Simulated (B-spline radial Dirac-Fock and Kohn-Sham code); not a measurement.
## Atomic SCF run for No³⁺

ΔSCF core binding energies without Breit or QED terms, calculated with a radial B-spline solver. Keys: rel is the Hamiltonian (dirac, or spin-free x2c and nr, where L3 and M5 stand for the whole 2p and 3d shells), method is hf or an exchange,correlation pair (spin-unpolarised, also for the hole states), nuc the nuclear model, radius_factor scales its radius, rmax is the box in bohr, h the logarithmic mesh step, order the B-spline order, points the quadrature points per cell, c_factor scales the speed of light, and damp, ndamp, maxit and tol steer the iteration. The run stops when the commutator error falls below 10·tol·max(1, Z/10), or the numerical noise floor, and the energy has settled to about 1e-8 Ha; the virial ratio is −V/T.

Input (task.json):

```json
{"items": [{"Z": 102, "q": 3, "cfg": [[1, 0, 2], [2, 0, 2], [2, 1, 6], [3, 0, 2], [3, 1, 6], [3, 2, 10], [4, 0, 2], [4, 1, 6], [4, 2, 10], [4, 3, 14], [5, 0, 2], [5, 1, 6], [5, 2, 10], [5, 3, 13], [6, 0, 2], [6, 1, 6]], "A": 259, "rrms": 5.8989, "do": "settings", "holes": ["K", "L3", "M5"],
  "settings": [{"rel": "dirac", "method": "hf", "nuc": "fermi", "radius_factor": 1.0, "rmax": 45.0, "h": 0.3, "order": 5, "points": 10, "c_factor": 1.0, "maxit": 60, "damp": 0.5, "ndamp": 3, "tol": 1e-08}]}]}
```

Command: `python xray2_run.py task.json out`

Ground-state iterations:

```
iter   energy (Ha)        error
   1   -36732.30566244  5.58e+00
   2   -36737.72400593  3.45e-01
   3   -36739.15044477  1.32e-01
   4   -36739.21446862  5.39e-02
   5   -36739.22329907  1.53e-02
   6   -36739.22417398  1.56e-03
   7   -36739.22419004  1.81e-04
   8   -36739.22419087  2.85e-05
   9   -36739.22419088  1.57e-05
  10   -36739.22419088  1.46e-06
  11   -36739.22419088  1.59e-07
```

The ground state converged in 11 iterations, with total energy -36739.22419 Ha, virial ratio 1.76628 and highest orbital energy -43.95 eV. ΔSCF binding energies: K (1s) 150303.6 eV, L3 (2p3/2) 21971.5 eV, M5 (3d5/2) 4792.3 eV.
